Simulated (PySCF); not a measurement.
## `Fc1cccnc1`, C5H4FN

Molfile (atoms numbered from 1):
```
C5H4FN
     RDKit          3D

 11 11  0  0  0  0  0  0  0  0999 V2000
    2.5695    0.2483    0.0212 F   0  0  0  0  0  0  0  0  0  0  0  0
    1.2394    0.0430    0.0061 C   0  0  0  0  0  0  0  0  0  0  0  0
    0.3753    1.1245    0.0327 C   0  0  0  0  0  0  0  0  0  0  0  0
   -0.9829    0.8531    0.0155 C   0  0  0  0  0  0  0  0  0  0  0  0
   -1.3941   -0.4719   -0.0247 C   0  0  0  0  0  0  0  0  0  0  0  0
   -0.5566   -1.4942   -0.0494 N   0  0  0  0  0  0  0  0  0  0  0  0
    0.7402   -1.2504   -0.0351 C   0  0  0  0  0  0  0  0  0  0  0  0
    0.7610    2.1321    0.0665 H   0  0  0  0  0  0  0  0  0  0  0  0
   -1.7044    1.6546    0.0338 H   0  0  0  0  0  0  0  0  0  0  0  0
   -2.4438   -0.7314   -0.0368 H   0  0  0  0  0  0  0  0  0  0  0  0
    1.4019   -2.1051   -0.0558 H   0  0  0  0  0  0  0  0  0  0  0  0
  1  2  1  0
  2  3  1  0
  3  4  2  0
  4  5  1  0
  5  6  2  0
  6  7  1  0
  7  2  2  0
  3  8  1  0
  4  9  1  0
  5 10  1  0
  7 11  1  0
M  END
```

Method: quadratic response CAM-B3LYP/aug-cc-pVDZ first hyperpolarisability, Taylor convention, gas phase (PySCF 2.14.0). Geometry: GFN2-xTB.

(1) Give β for the processes computed.

(2) Which lowest excitations, dipole and polarisabilities go with it?

## Answers

(1) In au, Taylor convention; the vector part is βᵢ = ⅓ Σⱼ (βᵢⱼⱼ + βⱼᵢⱼ + βⱼⱼᵢ); β∥ is 3/5 of the vector part along the dipole, the dipole points from − to +:
| process | λ (nm) | β vector norm | β∥ | β HRS | depolarisation ratio |
| --- | --- | --- | --- | --- | --- |
| static β(0;0,0) | ∞ | 183.5 | -39.7 | 68.7 | 7.71 |
| second harmonic β(−2ω;ω,ω) | 1907 | 190.4 | -41.3 | 71.3 | 7.70 |
| Pockels β(−ω;ω,0) | 1907 | 185.7 | -40.2 | – | – |
| second harmonic β(−2ω;ω,ω) | 1340 | 198.1 | -43.1 | 74.1 | 7.69 |
| Pockels β(−ω;ω,0) | 1340 | 188.1 | -40.8 | – | – |

(2) S1 5.07 eV (f = 0.004); S2 5.48 eV (f = 0.063); S3 5.66 eV (f = 0.000); dipole 2.09 D; isotropic α 62.9 au static, 63.1 au at 1907 nm, 63.3 au at 1340 nm, 63.8 au at 953.5 nm, 64.7 au at 670 nm.

Timing: the PySCF run behind this (11 atoms in its input) needed 40 s (wall time) on one thread of Arm Neoverse N1, with a peak memory of 0.69 GiB. The host was shared with other jobs, which can slow a run.
